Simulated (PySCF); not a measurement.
**What went wrong, or what changed?**

The sound run of [Yb(C4H4)]+ (singlet in the valence; each metal's 4f electrons, 13 of them, lie in its core potential, out of spins and levels) uses PySCF 2.14.0, RKS PBE0, Yb lcecp-1-SVP with ECP59, C def2-SVP, H def2-SVP; non-relativistic Hamiltonian with scalar-relativistic core potentials where named; density fitting; no spin-orbit coupling, grid (50, 194), threshold 1e-8 and 55 cycles at the relaxed geometry. This run, with dm0 from free metal ions and neutral atoms, differs:

```python
mol = gto.M(atom='''
Yb    -0.00000    -0.00000    -0.38362
C      1.02787     0.00000     1.70480
C     -0.00000     1.02787     1.70480
C     -1.02787     0.00000     1.70480
C      0.00000    -1.02787     1.70480
H      2.11160     0.00000     1.84337
H     -0.00000     2.11160     1.84337
H     -2.11160    -0.00000     1.84337
H      0.00000    -2.11160     1.84337''',
    basis={'Yb': 'lcecp-1-SVP', 'C': 'def2-SVP', 'H': 'def2-SVP'},
    ecp={'Yb': 'lcecp-1-SVP'},
    charge=1, spin=1)
mf = dft.UKS(mol, xc='PBE0')
mf.grids.atom_grid = (50, 194)  # f atoms: unpruned, at least (60, 302)
mf = mf.density_fit()  # fitting sets: Yb AutoAux, C def2-universal-JKFIT, H def2-universal-JKFIT
mf.conv_tol = 1e-08; mf.max_cycle = 93
mf.kernel(dm0)
```

Problem. What was changed, and how did it end?

Solution. The spin was changed. The program refused it. The cycle limit differs too. These settings are unsound on purpose: the numbers aren't the compound's.
```
RuntimeError: Electron number 38 and spin 1 are not consistent
Note mol.spin = 2S = Nalpha - Nbeta, not 2S+1
```

Run from Python with OMP_NUM_THREADS=2; the lines above give its settings.

An lcecp potential fixes the number of 4f electrons, so in runs with it no electron can move into or out of that shell.

Cost: one of the runs behind this, made with PySCF (9 atoms in its input), took 41 s of wall time on 2 threads of AMD EPYC 7B13 (Zen 3). The host was shared with other jobs.
